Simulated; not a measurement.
A set of 12 reactions (group exchange), with CCSD(T)/CBS values in kJ/mol:

| reaction | ΔE |
| --- | --- |
| `O[SiH2]N[SiH3]` + `C=CC(Cl)OC` → `CO[SiH2]N[SiH2]O` + `C=CCCl` | -157.4 |
| `BCC(F)S` + `C[O][GeH3]` → `[BH2][GeH2][O]C` + `CC(F)S` | 15.4 |
| `B[TeH]` + `C=CCC` → `B/C=C/CC` + H₂Te | 49.8 |
| `FB(F)F` + `C[SiH3]` → `C[SiH2]B(F)F` + H–F | 157.3 |
| `C[BH][Ga]([NH2])[OH]` + `CCl` → `CBCl` + `[CH3][Ga]([NH2])[OH]` | -180.2 |
| `[Cl][AlH][SiH]1CO1` + `O[SiH3]` → `O[SiH2][SiH]1CO1` + `[AlH2][Cl]` | 9.7 |
| `C=CC(F)F` + `C#CC` → `CC#CC(F)F` + `C=C` | 13.4 |
| `NB[Se][SiH3]` + `CCI` → `CC([SiH3])I` + `NB[SeH]` | 64.5 |
| `[SiH3][SeH]` + `CC(F)(F)CF` → `CC(F)(F)[SeH]` + `FC[SiH3]` | 120.1 |
| `OC(O)(O)[SiH2]F` + `CC(N)=O` → `NC(=O)[SiH2]F` + `CC(O)(O)O` | -10.8 |
| `O[SiH2]C[TeH]` + `N[SiH3]` → `N[SiH2][TeH]` + `C[SiH2]O` | -92.4 |
| `Cl[Si](Cl)(Cl)[SeH]` + `C=C[SiH2]O` → `O[SiH2]/C=C/[SeH]` + `Cl[SiH](Cl)Cl` | 90.8 |

Calculated with an electronic-structure code (gas phase, PBE0-D4/def2-TZVP geometries, no zero-point term in ΔE). CCSD(T)/CBS adds triple-zeta CCSD(T) − MP2 to the extrapolated MP2 energy (def2 sets, frozen cores). This one scheme is used for every species. Double bonds are as drawn, so ΔE can hold a change between cis and trans. Functionals use def2-TZVPP. B3LYP here is the variant with VWN-RPA as its local correlation; programs differ in this. Elements past krypton have def2 core potentials. For Ga, Ge, I, Se, Te outer-core shells are correlated without core-valence functions, which leaves a few kJ/mol of doubt a bond. Scalar relativity is left out up to krypton. Each species was taken in one conformer, which may not be the lowest. Close contacts that the SMILES don't draw, and that count in the energies: S···B 2.15 Å in `BCC(F)S`.

**Question.** Give the mean, mean absolute and largest difference (level minus CCSD(T)/CBS, kJ/mol) for: PBE-D4, r2SCAN-D4, ωB97X-V, ωB97M-V, B2PLYP, PBE, B3LYP, HF/def2-TZVPP, MP2/def2-TZVPP, SCS-MP2/def2-TZVPP, CCSD/def2-TZVPP, HF/def2-QZVPP, MP2/def2-QZVPP, HF/CBS(def2). (Best estimate.)

**Answer.** The calculation gave: 
```
             level  mean  mean absolute  largest
            PBE-D4   0.2            8.5     21.6
         r2SCAN-D4   0.1            5.6     13.5
           ωB97X-V  -0.5            3.4     -9.5
           ωB97M-V  -0.3            4.0    -10.3
            B2PLYP  -1.1            4.2     11.4
               PBE   0.0            8.7     18.7
             B3LYP  -1.6            7.0    -11.3
     HF/def2-TZVPP  -0.8           12.3    -40.2
    MP2/def2-TZVPP  -0.2            3.9     12.7
SCS-MP2/def2-TZVPP  -0.5            3.6     12.4
   CCSD/def2-TZVPP  -0.5            2.9     10.1
     HF/def2-QZVPP  -0.9           12.5    -39.8
    MP2/def2-QZVPP  -0.2            3.3     11.0
      HF/CBS(def2)  -0.9           12.5    -39.8
```

The largest T1 diagnostic in the set is 0.015, for `NC(=O)[SiH2]F` (customary mark 0.02).

CCSD(T)/CBS is a level of theory with its own doubt, and the functionals carry their triple-zeta basis error, so these figures describe this set and don't rank the functionals.

Wall-clock times of runs on species here (2 to 15 atoms): PBE-D4/def2-TZVPP single point (48 runs), 0.2 to 7 s each on 2 to 4 threads, plus one NVIDIA H100 GPU for 2 of the runs; r2SCAN-D4/def2-TZVPP single point (48 runs), 0.5 to 11 s each on 2 to 4 threads, plus one NVIDIA H100 GPU for 2 of the runs; wB97X-V/def2-TZVPP single point (48 runs), 0.4 to 18 s each on 2 to 4 threads, plus one NVIDIA H100 GPU for 2 of the runs; CCSD(T)/def2-QZVPP single point (10 runs), 0.75 s to 7.5 min each on 2 to 4 threads, plus one NVIDIA H100 GPU for 3 of the runs; PBE0-D4/def2-TZVP relaxation (48 runs), 0.76 to 99 s each on 2 to 4 threads, plus one NVIDIA H100 GPU for 3 of the runs; PBE0-D4/def2-TZVP vibrational analysis (34 runs), 1.2 s to 4.3 min each on 2 to 4 threads, plus one NVIDIA H100 GPU for one of the runs. They ran on various AMD EPYC, Arm Neoverse and Intel Xeon processors (where recorded). Some hosts and some GPUs were shared with other jobs. The program was a development build.
